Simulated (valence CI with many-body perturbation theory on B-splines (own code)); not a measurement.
**E1 line list for Th VIII**

Calculated by valence CI with perturbative core correlation (CI+MBPT): five valence electrons over a frozen Dirac-Fock core [Xe] 4f14 5d10, a basis of 11 s, 11 p, 10 d, 8 f, 5 g, 2 h functions for each j, with the one-electron correlation potential Σ1 (screened to all orders), the two-electron term Σ2, the three-electron term Σ3, Breit, model QED; selected single and double excitations, second order for the rest, scaled by the run's own slope (own B-spline code, finite nucleus).

No measured levels were compared; by estimate levels hold to about 250 cm⁻¹ or 0.2 % of their energy and the worst to 1 %, as in measured heavy ions of charge 2 to 7; those with d or f electrons hold less well. Among the levels kept, up to 2300 cm⁻¹ of a level comes from second order outside the variational space, and about a tenth of that is noise between levels of different J, which matters for small intervals.

Lines 251 to 300 of 522 in falling wavelength, among levels below 407890 cm⁻¹, chosen from the strongest by gf and those to the six lowest levels. Wavelengths and rates use the calculated energies, so an error of 400 cm⁻¹ moves a line at 503.5 Å by 0.2 % and its rate by three times that or more. Electric multipoles are in the length gauge, E1 and E2 with the static RPA response of the core. Weak lines are less certain than strong ones. Lines between different terms over intervals too small for the method are left out, as are lines whose strength nearly cancels. Where a level lies close to another of its J and parity, the split of strength between their lines is uncertain. The highest levels of a list are the least certain.

Levels are named by their leading jj configuration (3d3/2^4 stands for four electrons in 3d with j = 3/2), which in mixed levels can hold well under half, so a name can repeat and another be missing. Letters in brackets count levels of one name in rising energy.

```csv
λ vac (Å),Upper,Lower,A (s⁻¹),S (a.u.)
503.5,(6s^2 6p3/2^2 6d5/2) J=5/2 [b],(5f5/2 6s^2 6p1/2 6p3/2) J=3/2 [b],6.15e+08,2.32e-01
503.0,(5f5/2 6s^2 6p1/2 6d5/2) J=5/2,(5f7/2 6s^2 6p1/2 6p3/2) J=3/2,2.45e+08,9.24e-02
502.2,(5f5/2 6s^2 6p1/2 6d5/2) J=9/2,(5f7/2 6s^2 6p1/2 6p3/2) J=9/2 [c],1.51e+09,9.45e-01
501.0,(5f5/2 6s^2 6p1/2 6d5/2) J=9/2,(5f5/2 6s^2 6p1/2 6p3/2) J=7/2 [b],2.71e+08,1.68e-01
500.7,(5f5/2 6s^2 6p1/2 6d5/2) J=3/2,(5f7/2 6s^2 6p1/2 6p3/2) J=3/2,3.82e+08,9.47e-02
500.4,(5f7/2 6s^2 6p1/2 6d3/2) J=9/2 [a],(5f7/2 6s^2 6p1/2 6p3/2) J=9/2 [a],1.52e+08,9.39e-02
499.9,(6s^2 6p1/2 6p3/2 6d5/2) J=3/2 [a],(6s^2 6p1/2 6p3/2^2) J=5/2,5.14e+07,1.27e-02
499.9,(5f7/2 6s^2 6p1/2 6d3/2) J=11/2,(5f7/2 6s^2 6p1/2 6p3/2) J=9/2 [b],4.84e+08,3.58e-01
499.1,(6s^2 6p1/2^2 6d3/2) J=3/2,(6s^2 6p1/2^2 6p3/2) J=3/2,5.35e+08,1.31e-01
498.6,(5f5/2 6s 6p1/2 6p3/2^2) J=9/2,(5f7/2 6s^2 6p1/2 6p3/2) J=7/2 [b],2.45e+08,1.50e-01
498.3,(5f5/2 6s^2 6p1/2 6d3/2) J=7/2 [b],(5f5/2 6s^2 6p1/2 6p3/2) J=7/2 [b],3.81e+08,1.86e-01
498.1,(6s^2 6p1/2 6p3/2 6d3/2) J=7/2,(6s^2 6p1/2 6p3/2^2) J=5/2,1.86e+08,9.10e-02
497.7,(5f7/2 6s 6p1/2 6p3/2^2) J=13/2,(5f7/2 6s^2 6p1/2 6p3/2) J=11/2,6.56e+08,5.59e-01
495.1,(6s^2 6p1/2 6p3/2 6d3/2) J=5/2 [a],(6s^2 6p1/2 6p3/2^2) J=3/2,4.62e+07,1.66e-02
493.7,(6s^2 6p1/2 6p3/2 6d3/2) J=3/2 [a],(6s^2 6p1/2 6p3/2^2) J=3/2,1.64e+08,3.89e-02
493.6,(5f7/2 6s^2 6p1/2 6d3/2) J=11/2,(5f7/2 6s^2 6p1/2 6p3/2) J=9/2 [a],7.27e+08,5.18e-01
492.4,(6s^2 6p3/2^2 6d5/2) J=5/2 [b],(5f5/2 6s^2 6p1/2 6p3/2) J=5/2 [b],3.12e+08,1.10e-01
492.2,(5f7/2 6s 6p1/2 6p3/2^2) J=7/2,(5f7/2 6s^2 6p1/2 6p3/2) J=9/2 [b],3.13e+08,1.48e-01
492.0,(6s^2 6p1/2 6p3/2 6d3/2) J=1/2 [a],(6s^2 6p1/2 6p3/2^2) J=3/2,3.62e+08,4.25e-02
488.6,(5f5/2 6s^2 6p1/2 6d5/2) J=9/2,(5f7/2 6s^2 6p1/2 6p3/2) J=11/2,2.14e+08,1.23e-01
487.5,(6s^2 6p1/2 6p3/2 6d5/2) J=7/2 [a],(6s^2 6p1/2 6p3/2^2) J=5/2,5.28e+07,2.42e-02
487.2,(5f5/2 6s 6p1/2 6p3/2^2) J=7/2 [b],(5f5/2 6s^2 6p1/2 6p3/2) J=5/2 [b],6.56e+08,2.99e-01
486.8,(6s^2 6p1/2 6p3/2 6d3/2) J=3/2 [b],(6s^2 6p1/2 6p3/2^2) J=1/2,3.78e+07,8.61e-03
486.0,(5f7/2 6s^2 6p1/2 6d3/2) J=9/2 [c],(5f7/2 6s^2 6p1/2 6p3/2) J=9/2 [c],2.75e+08,1.56e-01
485.7,(5f5/2 6s 6p1/2^2 6p3/2) J=3/2 [a],(5f5/2 6s^2 6p1/2^2) J=5/2,4.78e+07,1.08e-02
485.7,(5f5/2 6s 6p1/2^2 6p3/2) J=5/2 [a],(5f5/2 6s^2 6p1/2^2) J=5/2,2.37e+08,8.05e-02
485.4,(5f7/2 6s 6p1/2 6p3/2^2) J=11/2 [b],(5f7/2 6s^2 6p1/2 6p3/2) J=9/2 [b],1.42e+08,9.62e-02
485.3,(5f7/2 6s^2 6p1/2 6d5/2) J=7/2,(5f5/2 6s^2 6p1/2 6p3/2) J=7/2 [b],1.37e+09,6.20e-01
485.0,(6s^2 6p3/2^2 6d3/2) J=5/2,(6s^2 6p3/2^3) J=3/2,3.10e+08,1.05e-01
484.9,(5f7/2 6s^2 6p1/2 6d3/2) J=9/2 [c],(5f5/2 6s^2 6p1/2 6p3/2) J=7/2 [b],8.85e+08,4.98e-01
484.5,(6s 6p1/2^2 6p3/2^2) J=5/2,(6s^2 6p1/2^2 6p3/2) J=3/2,4.59e+08,1.54e-01
482.7,(5f7/2 6s 6p1/2 6p3/2^2) J=11/2 [c],(5f7/2 6s^2 6p1/2 6p3/2) J=11/2,9.08e+08,6.05e-01
482.6,(5f5/2 6s 6p1/2 6p3/2^2) J=9/2,(5f7/2 6s^2 6p1/2 6p3/2) J=9/2 [b],1.66e+08,9.20e-02
482.4,(5f7/2 6s^2 6p1/2 6d3/2) J=9/2 [a],(5f5/2 6s^2 6p1/2 6p3/2) J=7/2 [a],4.98e+08,2.76e-01
482.1,(6s^2 6p1/2 6p3/2 6d5/2) J=5/2 [a],(6s^2 6p1/2 6p3/2^2) J=5/2,8.17e+08,2.71e-01
481.9,(5f7/2 6s^2 6p1/2 6d3/2) J=7/2,(5f5/2 6s^2 6p1/2 6p3/2) J=5/2 [a],4.03e+08,1.78e-01
481.4,(5f7/2 6s 6p1/2^2 6p3/2) J=7/2 [a],(5f7/2 6s^2 6p1/2^2) J=7/2,6.81e+08,3.00e-01
480.0,(5f5/2 6s 6p1/2 6p3/2^2) J=7/2 [b],(5f7/2 6s^2 6p1/2 6p3/2) J=5/2 [a],6.13e+08,2.68e-01
479.9,(6s^2 6p1/2 6p3/2 6d5/2) J=3/2 [a],(6s^2 6p1/2 6p3/2^2) J=3/2,2.14e+08,4.66e-02
479.7,(5f7/2 6s 6p1/2^2 6p3/2) J=5/2 [a],(5f7/2 6s^2 6p1/2^2) J=7/2,1.89e+08,6.17e-02
478.7,(5f7/2 6s^2 6p1/2 6d3/2) J=7/2,(5f5/2 6s^2 6p1/2 6p3/2) J=7/2 [a],3.66e+08,1.59e-01
475.8,(6s^2 6p1/2 6p3/2 6d5/2) J=3/2 [b],(6s^2 6p1/2 6p3/2^2) J=1/2,8.29e+08,1.76e-01
475.5,(5f5/2 6s^2 6p1/2 6d5/2) J=5/2,(5f7/2 6s^2 6p1/2 6p3/2) J=7/2 [b],2.64e+08,8.40e-02
475.5,(5f7/2 6s 6p1/2 6p3/2^2) J=5/2,(5f7/2 6s^2 6p1/2 6p3/2) J=5/2 [a],2.64e+08,8.39e-02
474.2,(5f5/2 6s^2 6p1/2 6d5/2) J=7/2,(5f5/2 6s^2 6p1/2 6p3/2) J=5/2 [b],7.84e+08,3.30e-01
473.3,(5f7/2 6s^2 6p1/2 6d3/2) J=9/2 [c],(5f7/2 6s^2 6p1/2 6p3/2) J=11/2,1.77e+08,9.24e-02
472.4,(5f7/2 6s^2 6p1/2 6d5/2) J=7/2,(5f7/2 6s^2 6p1/2 6p3/2) J=7/2 [b],1.20e+09,4.98e-01
471.9,(5f7/2 6s^2 6p1/2 6d3/2) J=9/2 [c],(5f7/2 6s^2 6p1/2 6p3/2) J=7/2 [b],9.33e+08,4.84e-01
471.9,(5f5/2 6s^2 6p1/2 6d5/2) J=9/2,(5f7/2 6s^2 6p1/2 6p3/2) J=9/2 [b],5.24e+08,2.72e-01
471.1,(5f5/2 6s^2 6p1/2 6d5/2) J=5/2,(5f5/2 6s^2 6p1/2 6p3/2) J=5/2 [b],1.03e+09,3.18e-01
```

The calculation behind this took 16 min of wall time on one thread of Intel Xeon at 2.3 GHz. The host was shared with other jobs.
